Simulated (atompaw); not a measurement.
# Lr: one change to a PAW (atompaw) potential, before and after

| Item | Value |
| --- | --- |
| Element | Lr |
| Generator | atompaw 4.2.0.5 |
| Type | PAW |
| Functional | PBE |
| Relativity | scalar-relativistic |
| Frozen core | [Xe] 4f14 5d10 |
| Valence charge | 25 |
| Reference configuration | 5f14 6s2 6p6 6d0 7s0 7p0 (charge +3) |
| Partial waves | 6s (bound): rc 1.80 bohr; 7s (bound, empty): rc 1.80 bohr; 6p (bound): rc 2.05 bohr; 7p (bound, empty): rc 2.85 bohr; 6d (bound, empty): rc 2.80 bohr; 6d channel at -1.3 Ry: rc 2.80 bohr; 5f (bound): rc 1.50 bohr; 5f channel at 2.2 Ry: rc 1.50 bohr |
| Local potential | bessel scheme, radius 2.60 bohr |
| Core correction | smooth core density matched at 1.95 bohr |
| Augmentation charge | besselshape compensation charge, radius 2.45 bohr; PAW radius 2.85 bohr; waves and projectors: custom rrkj gramschmidtortho |

Change: augmentation besselshape compensation charge, radius 2.45 bohr; PAW radius 2.85 bohr; waves and projectors: custom polynom vanderbiltortho.

Cutoffs: the cutoffs (Ry, on a coarse ladder) from which the occupation-weighted sum of valence levels, in a spherical-Bessel basis at the reference potential, stays within 10 and 1 mRy of its value at 400 Ry; they do not see the model core or the augmentation charge, which bear on the density cutoff.

Question: What does the change do?

Answer: The potential gets harder (90 Ry and 140 Ry → 100 Ry and 180 Ry); the range in which the p phases agree widens (upper end 3.3 → at the end of the scan); neither file shows a bound ghost.

| quantity | base | changed |
| --- | --- | --- |
| cutoff, loose | 90 Ry | 100 Ry |
| cutoff, tight | 140 Ry | 180 Ry |
| bound ghosts | none | none |
| s: phases at 2.85 bohr within 0.05 rad from the reference energy up to (Ry; the scan ends near 5) | 3.0 | 2.6 |
| p: phases at 2.85 bohr within 0.05 rad from the reference energy up to (Ry; the scan ends near 5) | 3.3 | to the end of the scan |
| d: phases at 2.85 bohr within 0.05 rad from the reference energy up to (Ry; the scan ends near 5) | 1.2 | 1.5 |
| f: phases at 2.85 bohr within 0.05 rad from the reference energy up to (Ry; the scan ends near 5) | -0.4 | -0.4 |
| lowest overlap eigenvalue by channel | s 0.25, p 0.51, d 0.73, f 0.96 | s 0.44, p 0.58, d 0.96, f 0.99 |

 The cutoffs see the waves, projectors and local potential, not the compensation charge or the core.

Two timed runs behind this needed 20 s of wall time each, on one thread (processor not recorded).
